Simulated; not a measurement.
The numbers below are computed, except where a source is named.
Problem. Cf4+, configuration [Rn] 5f(5/2: 6, 7/2: 1) 7s1 (not the ground configuration). Level of theory: Dirac Kohn-Sham, PBE, spin-unpolarised, spherical densities, finite nucleus; Fermi nuclear charge, rms radius 5.84 fm (estimated from 0.836 A^(1/3) + 0.57 fm) (a radial shooting solver on a logarithmic mesh with Libxc functionals). Some entries of the table are withheld. Estimate them.

orbital  occ.  eigenvalue (eV)  <r^2> (bohr^2)  r(max) (bohr)
1s1/2       2        -135161.2       0.0002182       0.007213
2s1/2       2        -25913.74        0.003177        0.04398
2p1/2       2        -25080.34             (1)        0.03075
2p3/2       4        -19814.77             (2)        0.04050
3s1/2       2        -6712.840         0.02061         0.1246
3p1/2       2        -6324.170         0.01836         0.1148
3p3/2       4        -5090.955         0.02440         0.1340
3d3/2       4        -4475.689         0.01816         0.1025
3d5/2       6        -4235.102         0.01974         0.1075
4s1/2       2        -1812.091         0.09428         0.2764
4p1/2       2        -1631.837         0.09316            (3)
4p3/2       4        -1300.110          0.1192            (4)
4d3/2       4        -1014.085          0.1166         0.2948
4d5/2       6        -954.5367          0.1246         0.3050
4f5/2       6              (5)          0.1141         0.2556
4f7/2       8              (6)          0.1178         0.2600
5s1/2       2        -454.9745          0.3887         0.5647
5p1/2       2        -381.2915          0.4153         0.5770
5p3/2       4        -296.6685          0.5304         0.6498
5d3/2       4        -188.1422          0.6425         0.6899
5d5/2       6        -175.4209          0.6887         0.7128
6s1/2       2        -105.2820           1.766          1.170
6p1/2       2         -82.0952           2.113          1.257
6p3/2       4         -66.4530           2.786          1.438
5f5/2       6         -56.3769           1.284         0.8439
5f7/2       1         -54.4356           1.342         0.8594
7s1/2       1         -35.4130           8.247          2.563

Solution. 
(1) 2p1/2 <r^2> (bohr^2): 0.002152
(2) 2p3/2 <r^2> (bohr^2): 0.003309
(3) 4p1/2 r(max) (bohr): 0.2716
(4) 4p3/2 r(max) (bohr): 0.3080
(5) 4f5/2 eigenvalue (eV): -577.8292
(6) 4f7/2 eigenvalue (eV): -561.5045

The run behind this took 0.26 s on one thread (processor not recorded).
